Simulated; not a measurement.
Neutral fermium, configuration [Xe] 4f14 5d10 5f12 6s1.75 6p6 7s2 7p0.25 (fractional occupations, a model configuration). Method: Dirac Kohn-Sham, PBEsol, spin-unpolarised, spherical densities, point nucleus; open shells fill j = l - 1/2 first; computed with a radial shooting solver on a logarithmic mesh with Libxc functionals.

Spin-orbit splittings of the eigenvalues, e(l+1/2) - e(l-1/2), with zeta = 2 splitting/(2l+1) and mean radii in bohr:

shell  occ.  splitting (eV)  zeta (eV)  <r> j=l-1/2  <r> j=l+1/2
2p        6            5853       3902      0.03949      0.05090
3p        6            1378      918.8       0.1208       0.1412
3d       10           264.3      105.7       0.1211       0.1270
4p        6           374.2      249.5       0.2760       0.3149
4d       10           66.30      26.52       0.3085       0.3196
4f       14           18.41      5.261       0.3023       0.3076
5p        6           97.09      64.73       0.5840       0.6660
5d       10               ?          ?       0.7282       0.7563
5f       12           1.970     0.5628        1.095        1.142
6p        6           14.82      9.878        1.398        1.686
7p     0.25          0.6851     0.4568        5.129        6.414

Estimate the 5d splitting.

Answer. 14.31 eV (zeta = 5.725 eV).

The run behind this needed 0.23 s (wall time) on one thread (processor not recorded).
